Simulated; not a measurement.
GaMe2(iBu) (C6H15Ga), 22 atoms. Hardware: 4 threads of Arm Neoverse V2 on a shared host.

Correlated methods freeze 15 core orbitals; core or outer-core shells of Ga are correlated, in sets that lack core-valence functions.

(1) How many basis functions does each of these runs have, and roughly what does it cost? LC-ωPBE/def2-TZVP, charge 0 singlet, energy, from earlier orbitals; PBE-D4/def2-SVP, charge 0 singlet, relaxation, 5 steps; MP2/def2-TZVP, charge 0 singlet, energy, from earlier orbitals; PBE-D4/def2-TZVP, charge 0 singlet, energy and forces, from earlier orbitals; PBE0-D4/def2-TZVP, charge 0 singlet, energy, from earlier orbitals; r2SCAN-D4/def2-TZVP, charge 0 singlet, energy, from earlier orbitals; B3LYP-D4/def2-TZVP, charge 0 singlet, energy, from earlier orbitals; B2PLYP/def2-TZVP, charge 0 singlet, energy, from earlier orbitals; RPA@PBE/def2-TZVP, charge 0 singlet, energy, from earlier orbitals; PBE0-D4/def2-SVP, charge 0 singlet, energy, from earlier orbitals; PBE-D4/def2-SVP, charge 0 singlet, energy, from earlier orbitals.

Answers

(1) Other jobs shared the machine, so times can vary by a factor of up to 3. A dash marks memory too small to be measured apart from the calling script's.

```
                                                                         run  functions  fitting or Cholesky vectors  wall time  peak host memory (GiB)
            PBE-D4/def2-SVP, charge 0 singlet, energy, from earlier orbitals        191                         2173      2.6 s                       –
           PBE0-D4/def2-SVP, charge 0 singlet, energy, from earlier orbitals        191                         2207      4.1 s                    0.78
PBE-D4/def2-TZVP, charge 0 singlet, energy and forces, from earlier orbitals        324                         2108        6 s                    0.59
          LC-ωPBE/def2-TZVP, charge 0 singlet, energy, from earlier orbitals        324                         2108      6.5 s                    0.96
         B3LYP-D4/def2-TZVP, charge 0 singlet, energy, from earlier orbitals        324                         2143      8.5 s                     1.4
              MP2/def2-TZVP, charge 0 singlet, energy, from earlier orbitals        324                         2259      9.5 s                     1.3
        r2SCAN-D4/def2-TZVP, charge 0 singlet, energy, from earlier orbitals        324                         2108      9.5 s                    0.63
          PBE0-D4/def2-TZVP, charge 0 singlet, energy, from earlier orbitals        324                         2153       11 s                     1.4
                      PBE-D4/def2-SVP, charge 0 singlet, relaxation, 5 steps        191                         2173       12 s                       –
          RPA@PBE/def2-TZVP, charge 0 singlet, energy, from earlier orbitals        324                         2259       15 s                     1.2
           B2PLYP/def2-TZVP, charge 0 singlet, energy, from earlier orbitals        324                         2259       15 s                     1.3
```
